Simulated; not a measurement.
Program: an electronic-structure code.

Input file:

```yaml
crystal:
  periodic: [false, false, false]
  atoms:
    - { symbol: Cl, position_ang: [-2.244482, -0.669292, 0.59678] }
    - { symbol: B, position_ang: [-0.605969, -0.54331, -0.145013] }
    - { symbol: C, position_ang: [0.654192, -0.390692, 0.567174] }
    - { symbol: Si, position_ang: [0.418994, 0.474891, -1.472032] }
    - { symbol: H, position_ang: [1.637558, -0.804562, 0.273239] }
    - { symbol: H, position_ang: [0.757835, 0.067705, 1.564712] }
    - { symbol: H, position_ang: [-0.415634, 1.767654, -1.184335] }
total_charge: -1
basis:
  gaussian: { orbitals: cc-pVDZ }
hamiltonian:
  xc: hf
md:
  timestep: 0.5
  n_steps: 25
  ensemble: nve
  temperature: 50.0
  initial_velocities: maxwell_boltzmann
  seed: 355557
  friction: 0.01
```

Launched with:

```bash
$ dft run input.yaml --threads 1 --pin off --max-ram 2048MiB --backend cpu --events-out ev --progress --plain --runs-dir out
```

Question: What does the program answer?

Answer: The program refused the input.

```
Error: invalid value for `md.friction`: only applies to ensemble: nvt_langevin or npt_langevin — drop it or switch ensemble
```

Timing: the run behind this (7 atoms in its input) lasted 0.03 s of wall time on one thread of Arm Neoverse V1. The host was shared, and the program was a development build.
